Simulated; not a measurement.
Species: the astatine ion At10+. Configuration: [Xe] 4f13 5d8 (not the ground configuration).

Method: non-relativistic Kohn-Sham, PBE, spin-polarised, spherical densities, point nucleus; open shells are filled with parallel spins first (spin-orbit coupling, left out, can overturn this in heavy ions); relativity is left out, which matters for an element this heavy; computed with a radial shooting solver on a logarithmic mesh with Libxc functionals.

Energy parts (eV):
part                       energy
total                  -577861.20
kinetic                 577741.69
electron-nucleus      -1361088.12
Hartree                 215757.67
exchange-correlation    -10272.45

Orbitals (lengths in bohr, moments of r in powers of bohr; <r^-3> diverges for s and p1/2):
orbital	occ.	eigenvalue (eV)	<1/r>	<r^-3>	<r^2>	<r>
1s up	1	-85331.73	84.45	-	0.0004233	0.01780
1s down	1	-85331.73	84.45	-	0.0004233	0.01780
2s up	1	-14656.00	19.95	-	0.006545	0.07475
2s down	1	-14655.55	19.95	-	0.006545	0.07475
2p up	3	-14140.73	19.99	21950	0.004817	0.06310
2p down	3	-14140.40	19.99	21950	0.004817	0.06310
3s up	1	-3691.113	7.790	-	0.03997	0.1874
3s down	1	-3689.695	7.792	-	0.03996	0.1873
3p up	3	-3443.997	7.750	4873	0.03663	0.1781
3p down	3	-3442.702	7.751	4875	0.03662	0.1781
3d up	5	-2982.672	7.690	877.2	0.02797	0.1549
3d down	5	-2981.614	7.691	877.5	0.02796	0.1549
4s up	1	-983.4068	3.479	-	0.1843	0.4048
4s down	1	-981.7765	3.478	-	0.1843	0.4048
4p up	3	-873.0843	3.399	1214	0.1867	0.4059
4p down	3	-871.4318	3.397	1213	0.1867	0.4060
4d up	5	-668.8650	3.237	197.8	0.1897	0.4062
4d down	5	-667.1263	3.235	197.5	0.1897	0.4063
4f up	7	-390.3956	2.966	47.79	0.1906	0.4025
4f down	6	-388.4887	2.965	47.76	0.1907	0.4026
5s up	1	-301.3283	1.575	-	0.8107	0.8530
5s down	1	-299.1005	1.576	-	0.8110	0.8530
5p up	3	-260.7509	1.489	270.6	0.8943	0.8944
5p down	3	-258.5192	1.489	270.8	0.8954	0.8947
5d up	5	-190.8947	1.302	36.48	1.134	1.003
5d down	3	-188.7281	1.300	36.37	1.140	1.005

The highest occupied level is 5d down at -188.73 eV. The spin density at the nucleus is -1.873 e/bohr^3 (1s -0.066, 2s -0.651, 3s -2.153, 4s 1.402, 5s -0.405). Spin moment in Bohr magnetons: 3. Summed over all electrons, <r^2> = 22.57 bohr^2, which gives a Langevin (diamagnetic) susceptibility term of -17.9 x 10^-6 cm^3/mol.

Run time: the run behind this took 0.22 s of wall time on one thread (processor not recorded).
